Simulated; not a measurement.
Isolated molecules relaxed with PBE0-D4/def2-TZVP; ΔE leaves out vibrations. CBS: MP2 limit from def2 TZ/QZ plus the TZ coupled-cluster correction, frozen cores. Functionals use def2-TZVPP. B3LYP here is the variant with VWN-RPA as its local correlation; programs differ in this. For Ge outer-core shells are correlated without core-valence functions, which leaves a few kJ/mol of doubt a bond. Scalar relativity is left out up to krypton. One conformer a species, not always the lowest.

Consider the redistribution: `[SiH3][GeH3]` + `[CH3][AlH][C](=O)S` → `[CH3][AlH][GeH3]` + `O=C([SiH3])S`.

`[SiH3][GeH3]`:

Cartesian coordinates in Å:
```
Si 0.683 0.978 -0.132
Ge -0.670 -0.960 0.129
H 0.754 1.362 -1.567
H 2.060 0.710 0.361
H 0.108 2.110 0.641
H -2.100 -0.691 -0.370
H -0.745 -1.372 1.609
H -0.091 -2.138 -0.672
```

`[CH3][AlH][C](=O)S`:

Cartesian coordinates in Å:
```
C 1.093 0.049 1.132
Al 0.143 0.986 -0.286
C -1.273 -0.009 -1.335
O -1.903 0.505 -2.221
S -1.605 -1.747 -0.921
H 1.826 0.691 1.627
H 1.628 -0.826 0.745
H 0.404 -0.320 1.900
H 0.384 2.492 -0.703
H -0.696 -1.820 0.065
```

`[CH3][AlH][GeH3]`:

Cartesian coordinates in Å:
```
C 1.112 1.138 1.112
Al 0.320 -0.575 0.618
Ge -1.185 -0.748 -1.348
H 0.328 1.862 1.361
H 1.790 1.068 1.966
H 1.665 1.569 0.271
H 0.612 -1.892 1.462
H -0.657 -1.754 -2.394
H -1.396 0.585 -2.095
H -2.590 -1.253 -0.953
```

`O=C([SiH3])S`:

```xyz
8

O     0.497    0.489   -1.683
C     0.177    0.492   -0.525
Si   -0.190   -1.146    0.422
S     0.005    1.983    0.443
H    -0.559   -0.849    1.828
H    -1.306   -1.818   -0.285
H     1.041   -1.969    0.361
H     0.336    2.817   -0.561
```

```
             level  ΔE (kJ/mol)  difference from CCSD(T)/CBS
            PBE-D4          0.5                         -1.4
         r2SCAN-D4          0.7                         -1.2
           PBE0-D4          0.0                         -1.9
          B3LYP-D4          1.4                         -0.5
           ωB97X-V          1.0                         -0.9
           ωB97M-V          2.0                          0.1
            B2PLYP          0.2                         -1.7
               PBE         -0.6                         -2.5
            r2SCAN          0.3                         -1.6
              PBE0         -1.1                         -3.0
             B3LYP         -0.4                         -2.3
     HF/def2-TZVPP         -2.6                         -4.5
    MP2/def2-TZVPP          0.8                         -1.1
SCS-MP2/def2-TZVPP          0.0                         -1.9
   CCSD/def2-TZVPP          0.4                         -1.5
CCSD(T)/def2-TZVPP          1.2                         -0.7
     HF/def2-QZVPP         -1.7                         -3.6
    MP2/def2-QZVPP          1.5                         -0.4
SCS-MP2/def2-QZVPP          0.8                         -1.1
      HF/CBS(def2)         -1.6                         -3.5
     MP2/CBS(def2)          1.5                         -0.4
    CCSD/CBS(def2)          1.1                         -0.8
       CCSD(T)/CBS          1.9                            0
```

Largest T1 diagnostic among the species: 0.017.

In def2-TZVPP, CCSD(T) changes the Hartree–Fock value by +3.8 kJ/mol (the triples alone add +0.8 kJ/mol) and MP2 changes it by +3.4 kJ/mol.

CCSD(T)/CBS has its own doubt, a few kJ/mol and more with outer-core shells, so smaller differences from it don't rank the levels.

Wall times of runs on species here (8 to 10 atoms): PBE-D4/def2-TZVPP single point (4 runs), 0.8 to 3 s each on 2 to 4 threads; r2SCAN-D4/def2-TZVPP single point (4 runs), 1.4 to 6 s each on 2 to 4 threads; wB97X-V/def2-TZVPP single point (4 runs), 2.6 to 9.5 s each on 2 to 4 threads; wB97M-V/def2-TZVPP single point (4 runs), 3.4 to 15 s each on 2 to 4 threads; MP2/def2-QZVPP single point (4 runs), 5.5 to 21 s each on 2 to 4 threads; PBE0-D4/def2-TZVP vibrational analysis (3 runs), 26 s to 2 min each on 2 threads. The processor was Arm Neoverse V1 (where recorded). Some hosts were shared, and the program was a development build.
